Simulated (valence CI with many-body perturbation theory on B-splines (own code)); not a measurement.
The numbers below are computed, except where a source is named.
Sg99+: what the settings do

Method: relativistic CI+MBPT: five valence electrons over a frozen Dirac-Fock core [He], radial functions for each j: 6 s, 6 p, 5 d, 3 f, 1 g, with the one-electron correlation potential Σ1 (screened to all orders), the two-electron term Σ2, the three-electron term Σ3, Breit, model QED; selected single and double excitations, second order for the rest, scaled by the run's own slope (own B-spline code, finite nucleus).

No measured spectrum was set against this ion. As an estimate, large intervals hold to a few tenths of a per cent, small ones and those within an open d or f shell to about a per cent. Among the levels kept, up to 1700 cm⁻¹ of a level comes from second order outside the variational space, and about a tenth of that is noise between levels of different J, which matters for small intervals.

The reference run has the lowest level (2s^2 2p1/2^2 2p3/2) J=3/2 and an ionisation energy of 36063.2 eV. Its largest variational space holds 10000 state functions.

Levels are named by their leading jj configuration (3d3/2^4 stands for four electrons in 3d with j = 3/2), which in mixed levels can hold well under half, so a name can repeat and another be missing. Letters in brackets count levels of one name in rising energy.

Changed runs:
A. highest l in the core sums 6 → 4; scale of Σ1 1 → 1.1
B. shift of the energy in Σ1 (hartree) 0 → -180.267
C. scale of Σ1 1 → 0; three-electron term on → off
D. highest l in the core sums 6 → 1 (bad on purpose)

Excitation energies of the reference run in Ry, and shifts in cm⁻¹:

| Level | Reference | A | B | C | D |
| --- | --- | --- | --- | --- | --- |
| (2s^2 2p1/2 2p3/2^2) J=3/2 | 602.5 | +643 | -115 | -4133 | -178 |
| (2s^2 2p1/2 2p3/2^2) J=5/2 | 603.6 | +643 | -115 | -3778 | -82 |
| (2s^2 2p1/2 2p3/2^2) J=1/2 | 611.2 | +644 | -116 | -3503 | -469 |
| (2s 2p1/2^2 2p3/2^2) J=5/2 | 647.8 | -21 | -34 | +3588 | +752 |
| (2s 2p1/2^2 2p3/2^2) J=1/2 | 661.3 | -20 | -34 | +4524 | +408 |
| (2s 2p1/2^2 2p3/2^2) J=3/2 | 661.5 | -21 | -34 | +5394 | +751 |
| (2s^2 2p3/2^3) J=3/2 | 1217.3 | +1286 | -231 | -8263 | -834 |
| (2s 2p1/2 2p3/2^3) J=3/2 [a] | 1255.3 | +624 | -150 | -1528 | +454 |
| (2s 2p1/2 2p3/2^3) J=5/2 | 1258.2 | +623 | -150 | -1071 | +523 |
| (2s 2p1/2 2p3/2^3) J=3/2 [b] | 1268.2 | +624 | -150 | -107 | +510 |
| (2s 2p1/2 2p3/2^3) J=1/2 | 1268.3 | +624 | -150 | -114 | +444 |
| (2s^2 2p1/2^2 3s) J=1/2 | 1278.1 | +180 | -31 | +763 | -740 |
| Ionisation energy (eV) | 36063.2 | +0.03 | -0.0066 | +0.02 | -0.087 |

Run times: 5 timed runs behind this took 7.1 to 7.9 s of wall time each (median 7.6 s), on one thread of Arm Neoverse V2. The hosts were shared, so the times are rough.
